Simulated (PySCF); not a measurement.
Match the calculated data to a structure.

All candidates are CH10OSi3.

- UV, first state: lowest singlet excitation: 6.13 eV (202 nm, f = 0.009) [TDDFT PBE0/def2-SVPD]
- UV, strongest line: among the 6 lowest singlet transitions: S5 at 7.43 eV (167 nm, f = 0.255) [TDDFT PBE0/def2-SVPD]
- Dipole: 1.05 D [PBE0/def2-SVPD]
- Polarisability: 100.2 au [PBE0/def2-SVPD]
- Rotational structure: rotational constants A, B, C: 4.503, 1.029, 0.960 GHz [PBE0-D3(BJ)/def2-SVP]

Electronic properties: PySCF, gas phase, density fitting. Levels stand in brackets. One conformer (not necessarily the lowest) at the PBE0-D3(BJ)/def2-SVP geometry, without solvent, vibrations or thermal averaging.

Question: Which candidate is it?
A. `C[SiH2][SiH2]O[SiH3]`
B. `[SiH3]C[SiH2]O[SiH3]`
C. `C[SiH2]O[SiH2][SiH3]`

Answer: C. It is `C[SiH2]O[SiH2][SiH3]`. Numbering: `[CH3:1][SiH2:2][O:3][SiH2:4][SiH3:5]`. Its formula, CH10OSi3, gives 0 degrees of unsaturation, so no ring and no π bond. S1 is mainly HOMO→LUMO (weight 0.98); the largest Löwdin shares of the orbital it empties are 0.26 on the SiH3 silicon, 0.23 on an oxygen-bound silicon, 0.21 on the siloxane oxygen and 0.05 on an Si–H hydrogen, of the orbital it fills 0.28 on an oxygen-bound silicon, 0.19 on the SiH3 silicon, 0.10 on the siloxane oxygen and 0.09 on an oxygen-bound silicon. The optimised geometry has point group C1 and is an asymmetric top.

The others, at the same levels:
- `[SiH3]C[SiH2]O[SiH3]` fails: its computed lowest singlet excitation is 7.01 eV (177 nm, f = 0.001) (against 6.13 eV), strongest line among the 6 lowest singlet transitions is S5 at 7.88 eV (157 nm, f = 0.036) (against S5 at 7.43 eV) and static isotropic polarisability is 97.7 au (against 100.2 au).
- `C[SiH2][SiH2]O[SiH3]` fails: its computed lowest singlet excitation is 5.82 eV (213 nm, f = 0.013) (against 6.13 eV), rotational constant A is 5.485 GHz (against 4.503 GHz) and smallest rotational constant is 0.863 GHz (against 0.960 GHz).

Each candidate is one conformer, not necessarily the lowest. Dipoles, sizes and rotational constants follow the conformer. The torsions of the flexible species, by atom-mapped SMILES:
- `[CH3:1][SiH2:2][O:3][SiH2:4][SiH3:5]`: C1–Si2–O3–Si4 67°, Si2–O3–Si4–Si5 67°
- `[SiH3:1][CH2:2][SiH2:3][O:4][SiH3:5]`: Si1–C2–Si3–O4 176°, C2–Si3–O4–Si5 174°
- `[CH3:1][SiH2:2][SiH2:3][O:4][SiH3:5]`: C1–Si2–Si3–O4 -179°, Si2–Si3–O4–Si5 -50°

Wall times with 15 atoms in the input: TDDFT PBE0/def2-SVPD (3 runs), 27 to 60 s each; PBE0-D3(BJ)/def2-SVP geometry optimisation (2 runs), 2.8 to 2.9 min each. They ran on one thread of Arm Neoverse N1 or Arm Neoverse V2 (where recorded). The times give a sense of scale, and aren't a controlled comparison. Some hosts were shared with other jobs, which can slow a run.
